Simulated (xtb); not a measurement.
indium atom (In), doublet (GFN-xTB shapes and energies of metal compounds can be far from the true ones).

Here is a job for xtb.
```
$ xtb mol.xyz --gfn 2 --uhf 1 --gbsa thf --json

# file mol.xyz
1

In     0.00000000     0.00000000     0.00000000
```

**Question.** What does this run give for the total energy, dipole moment?

**Answer.** 
```yaml
total_energy: -30.7224 eV
dipole_moment: 0.00 D
```
